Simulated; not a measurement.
One change: `C[CH](C)[GaH2]` becomes `COC(C)C`.

PBE0-D4/def2-TZVP geometries, multiplicity 1. Each molecule was computed in one conformer, which needn't be the lowest.

Scalar relativity is left out up to krypton.

```csv
property,`C[CH](C)[GaH2]`
"ideal-gas entropy at 298 K and 1 bar (rigid rotor, harmonic PBE0-D4/def2-TZVP) / J/(mol·K)",349
HOMO–LUMO gap (ωB97M-V/def2-TZVPP) / eV,9.55
HOMO energy (ωB97M-V/def2-TZVPP) / eV,-9.35
HOMO–LUMO gap (PBE/def2-TZVPP) / eV,3.76
LUMO energy (ωB97M-V/def2-TZVPP) / eV,0.20
HOMO–LUMO gap (PBE0/def2-TZVPP) / eV,5.73
```

Problem. What does the change do to each property? (Best estimate.)

Solution. The calculation gave: 
| property | `COC(C)C` | shift |
| --- | --- | --- |
| ideal-gas entropy at 298 K and 1 bar (rigid rotor, harmonic PBE0-D4/def2-TZVP) / J/(mol·K) | 332 | -17 |
| HOMO–LUMO gap (ωB97M-V/def2-TZVPP) / eV | 12.45 | 2.90 |
| HOMO energy (ωB97M-V/def2-TZVPP) / eV | -9.72 | -0.37 |
| HOMO–LUMO gap (PBE/def2-TZVPP) / eV | 6.20 | 2.44 |
| LUMO energy (ωB97M-V/def2-TZVPP) / eV | 2.74 | 2.54 |
| HOMO–LUMO gap (PBE0/def2-TZVPP) / eV | 8.58 | 2.85 |

With PBE0 the HOMO falls by 0.12 eV and the LUMO rises by 2.73 eV, so the gap widens by about 2.85 eV. PBE moves the HOMO by 0.29 eV and ωB97M-V by -0.37 eV. The zero-point energy changes by 80.6 kJ/mol with +6 modes. Modes under 60 cm⁻¹, often nearly free rotors, make the harmonic entropy too high.

Positive LUMOs are unbound, so they and the gaps depend on the basis.

Wall times of runs on species here (13 to 15 atoms): PBE0-D4/def2-TZVPP single point (2 runs), 3 s each; B97M-V/def2-TZVPP single point (2 runs), 9 to 10 s each; wB97M-V/def2-TZVPP single point (2 runs), 12 s each; PBE0-D4/def2-TZVP relaxation (2 runs), 27 s to 1.8 min each; PBE0-D4/def2-TZVP vibrational analysis (2 runs), 2.5 to 3.2 min each. They ran on 4 threads of Arm Neoverse V2. The hosts were shared with other jobs. The program was a development build.
